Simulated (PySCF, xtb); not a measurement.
One start, two levels: TeH2, start shape: bent 120.

```xyz
3

Te    -0.1782    -0.3777    -0.3976
H      0.0100     1.2910    -0.8129
H      0.1682    -0.9133     1.2105
```
Charge 0, spin multiplicity 1.

With GFN2-xTB as run in xtb the first stationary point (minimum) lies 13.8 kcal/mol below the start; the intended bonds are there, in a shape that is bent, 88°; point group C2v.

Task: What does PBE0-D3(BJ)/def2-SVP with def2 ECPs, restricted, density fitting in PySCF 2.14.0 give from the same start?

Result: The same connectivity: the first stationary point (minimum) lies 13.6 kcal/mol below the start; the intended bonds are there, in a shape that is bent, 90°; point group C2v.
Distances (Å): Te1–H2 1.664, Te1–H3 1.664; angles (°): H2–Te1–H3 90.3.  Bonds are judged by distance (1.2 times the sum of covalent radii, 1.32 for bridging hydrogen, 1.5 where pieces are held stiffly; atoms across a flat four-ring of two O, N, S or halogen bridges, and doubly bridged s-block atoms, are not joined).
